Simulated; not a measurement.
Results of a calculation; reference values are marked as such.
Polarisability of the francium ion Fr4+, [Hg] 6p3, at imaginary frequency. Level of theory: scalar-relativistic Kohn-Sham, LDA (Slater exchange, Perdew-Wang correlation), spin-polarised, spherical densities, finite nucleus; open shells are filled with parallel spins first (spin-orbit coupling, left out, can overturn this in heavy ions); Fermi nuclear charge, rms radius 5.6951 fm (a radial shooting solver on a logarithmic mesh with Libxc functionals). Response by self-consistent Sternheimer equations with the Hartree and adiabatic LDA kernel, the relativistic mass of each level held fixed and spin-orbit coupling left out.

| w (hartree) | alpha1(iw) (bohr^3) |
|---|---|
| 0.00266 | 8.196 |
| 0.0143 | 8.194 |
| 0.0360 | 8.183 |
| 0.0697 | 8.148 |
| 0.118 | 8.060 |
| 0.186 | 7.869 |
| 0.280 | 7.494 |
| 0.413 | 6.834 |
| 0.605 | 5.812 |
| 0.892 | 4.492 |
| 1.35 | 3.114 |
| 2.12 | 1.931 |
| 3.59 | 1.024 |
| 6.94 | 0.4045 |
| 17.5 | 0.09801 |

Static values: alpha1 = 8.196 bohr^3 (1.215 angstrom^3; uncoupled 13.50). C6 = 53.43, triple-dipole C9 = 306.0 atomic units. One-pole (London) frequency 4 C6 / (3 alpha1^2) = 1.060 hartree, against 1.787 for minus the highest occupied eigenvalue.

Run time: the run behind this took 3.4 s of wall time on one thread (processor not recorded).
